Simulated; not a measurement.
Reactions of CH6FInSi (`FC[SiH2][InH2]`).

Program: an electronic-structure code. Geometries: PBE0-D4/def2-TZVP. ΔE: electronic, gas phase. CBS: MP2 limit from def2 TZ/QZ plus the TZ coupled-cluster correction, frozen cores. This one scheme is used for every species. def2 core potentials past Kr. For Br, In, Se outer-core shells are correlated without core-valence functions, which leaves a few kJ/mol of doubt a bond. Scalar relativity is left out up to krypton. One conformer a species, not always the lowest. Close contacts that the SMILES don't draw, and that count in the energies: In···Cl 2.92 Å in `[SiH3][CH](Cl)[InH2]`.

```json
{"reaction": "`FC[SiH2][InH2]` + `C#CC=C` → `C=CC#CCF` + `[SiH3][InH2]`", "CCSD(T)/CBS(def2) (kJ/mol)": "11"}
{"reaction": "`FC[SiH2][InH2]` + `NC([SiH3])[SeH]` → `N[CH]([SiH3])[InH2]` + `FC[SiH2][SeH]`", "CCSD(T)/CBS(def2) (kJ/mol)": "-47"}
{"reaction": "`FC[SiH2][InH2]` + `N=CO` → `[SiH3][InH2]` + `O/C=N/CF`", "CCSD(T)/CBS(def2) (kJ/mol)": "?"}
{"reaction": "`FC[SiH2][InH2]` + `O[SiH2][SiH3]` → `FCO[SiH2][SiH3]` + `[SiH3][InH2]`", "CCSD(T)/CBS(def2) (kJ/mol)": "?"}
{"reaction": "`FC[SiH2][InH2]` + `BrC1BO1` → `FC[SiH2]Br` + `[InH2][CH]1BO1`", "CCSD(T)/CBS(def2) (kJ/mol)": "?"}
{"reaction": "`FC[SiH2][InH2]` + H–F → `F[SiH2][InH2]` + `CF`", "CCSD(T)/CBS(def2) (kJ/mol)": "-128"}
{"reaction": "`FC[SiH2][InH2]` → `[CH3][In]([F])[SiH3]`", "CCSD(T)/CBS(def2) (kJ/mol)": "-192"}
{"reaction": "`FC[SiH2][InH2]` + BH₃ → `B[SiH2][InH2]` + `CF`", "CCSD(T)/CBS(def2) (kJ/mol)": "-30"}
{"reaction": "`FC[SiH2][InH2]` → `F[CH2][InH][SiH3]`", "CCSD(T)/CBS(def2) (kJ/mol)": "19"}
{"reaction": "`FC[SiH2][InH2]` + `BC([SiH3])Cl` → `B[SiH2]CF` + `[SiH3][CH](Cl)[InH2]`", "CCSD(T)/CBS(def2) (kJ/mol)": "79"}
```

**Question.** Fill in the missing values. (Estimate.)

**Answer.** Computed: `FC[SiH2][InH2]` + `N=CO` → `[SiH3][InH2]` + `O/C=N/CF`: +18.4 kJ/mol; `FC[SiH2][InH2]` + `O[SiH2][SiH3]` → `FCO[SiH2][SiH3]` + `[SiH3][InH2]`: +33.5 kJ/mol; `FC[SiH2][InH2]` + `BrC1BO1` → `FC[SiH2]Br` + `[InH2][CH]1BO1`: -97.5 kJ/mol.

Largest T1 diagnostic: 0.016, for `[InH2][CH]1BO1`.

Wall-clock times of runs on species here (2 to 12 atoms): PBE0-D4/def2-TZVP relaxation (24 runs), 0.76 s to 1.7 min each; PBE0-D4/def2-TZVP vibrational analysis (20 runs), 1.2 s to 4.4 min each. They ran on 2 to 4 threads of various AMD EPYC, Arm Neoverse and Intel Xeon processors (where recorded). Some hosts were shared with other jobs. The program was a development build.
